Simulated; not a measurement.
Reactions of C$_{2}$H$_{7}$FSSi, SMILES `CC(F)S[SiH3]`.

Calculated with an electronic-structure code (gas phase, PBE0-D4/def2-TZVP geometries, no zero-point term in ΔE). CBS: MP2 limit from def2 TZ/QZ plus the TZ coupled-cluster correction, frozen cores. This one scheme is used for every species. DFT in def2-TZVPP. B3LYP here is the variant with VWN-RPA as its local correlation; programs differ in this. Elements past krypton have def2 core potentials. For Ga, Ge, Se, Sn outer-core shells are correlated without core-valence functions, which leaves a few kJ/mol of doubt a bond. Scalar relativity is left out up to krypton. Each species was taken in one conformer, which may not be the lowest.

```
                                                                reaction  CCSD(T)/CBS(def2) (kJ/mol)
                       `CC(F)S[SiH3]` + `OBCl` → `[SiH3]OBCl` + `CC(F)S`                         -34
`CC(F)S[SiH3]` + `[NH2][GaH][SiH3]` → `[SiH3][NH][GaH][SiH3]` + `CC(F)S`                           ?
                           `CC(F)S[SiH3]` + `BO` → `BOC(C)F` + `[SiH3]S`                          -2
                         `CC(F)S[SiH3]` + `FCS` → `FCS[SiH3]` + `CC(F)S`                           ?
                         `CC(F)S[SiH3]` + CH₃NH₂ → `CNC(C)F` + `[SiH3]S`                         -32
        `CC(F)S[SiH3]` + `C[S][Sn][OH]` → `C[S][Sn][O][SiH3]` + `CC(F)S`                         -58
               `CC(F)S[SiH3]` + `C=C(N)Cl` → `C/C=C(\N)Cl` + `FCS[SiH3]`                          11
             `CC(F)S[SiH3]` + `BN[SiH3]` → `BN([SiH3])[SiH3]` + `CC(F)S`                          10
        `CC(F)S[SiH3]` + `C[O][Zn][OH]` → `C[O][Zn][O][SiH3]` + `CC(F)S`                           ?
            `CC(F)S[SiH3]` + `[GeH3][SeH]` → `C[Se][GeH3]` + `FCS[SiH3]`                          22
```

(1) Fill in the missing values. (Best estimate.)

Largest T1 diagnostic: 0.017, for `C[O][Zn][OH]`.

Results:

(1) The calculation gave: `CC(F)S[SiH3]` + `[NH2][GaH][SiH3]` → `[SiH3][NH][GaH][SiH3]` + `CC(F)S`: -3.9 kJ/mol; `CC(F)S[SiH3]` + `FCS` → `FCS[SiH3]` + `CC(F)S`: -1.8 kJ/mol; `CC(F)S[SiH3]` + `C[O][Zn][OH]` → `C[O][Zn][O][SiH3]` + `CC(F)S`: -56.4 kJ/mol.

Wall-clock times of runs on species here (5 to 13 atoms): PBE0-D4/def2-TZVPP single point (23 runs), 0.65 to 8 s each on 2 to 4 threads, plus one NVIDIA H100 GPU for 2 of the runs; PBE0-D4/def2-TZVP vibrational analysis (17 runs), 13 s to 4.3 min each on 2 to 4 threads, plus one NVIDIA H100 GPU for one of the runs. They ran on various AMD EPYC, Arm Neoverse and Intel Xeon processors (where recorded). Some hosts and some GPUs were shared, so the times are rough. The program was a development build.
